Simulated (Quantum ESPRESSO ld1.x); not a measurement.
All-electron atom: Pa2+ in [Rn] 5f2 6d0.75 7d0.25 (fractional occupations, a model configuration). Calculated with ld1.x of Quantum ESPRESSO 7.5: Dirac Kohn-Sham, relativistic LDA (MacDonald-Vosko exchange, VWN5 correlation), spin-unpolarised, spherical densities, point nucleus; open shells are shared between the two j in proportion to 2j + 1.

Radial electron density D(r) = 4 pi r^2 rho(r):

| r (bohr) | D(r) (e/bohr) |
|---|---|
| 0.002115 | 54.08 |
| 0.002959 | 76.62 |
| 0.004108 | 101.6 |
| 0.005748 | 125.1 |
| 0.008044 | 138.6 |
| 0.01126 | 136.4 |
| 0.01575 | 125.0 |
| 0.02204 | 126.7 |
| 0.03084 | 154.5 |
| 0.04316 | 175.3 |
| 0.06039 | 153.8 |
| 0.08451 | 144.8 |
| 0.1173 | 169.6 |
| 0.1642 | 131.8 |
| 0.2297 | 106.0 |
| 0.3215 | 118.7 |
| 0.4498 | 65.01 |
| 0.6295 | 38.88 |
| 0.8809 | 27.44 |
| 1.233 | 13.52 |
| 1.725 | 7.877 |
| 2.414 | 3.015 |
| 3.378 | 0.5708 |
| 4.689 | 0.09358 |
| 6.561 | 0.05640 |
| 9.181 | 0.02206 |
| 12.85 | 0.001575 |

D(r) has 4 maxima, at r = 0.00907, 0.0432, 0.119, 0.297 bohr, and minima at 0.0183, 0.0756, 0.212 bohr, inside which lie 2.05, 10.90, 30.10 electrons.

Cost: the calculation behind this took 1.3 s of wall time on one thread of Intel Xeon at 2.6 GHz. The host was shared with other jobs.
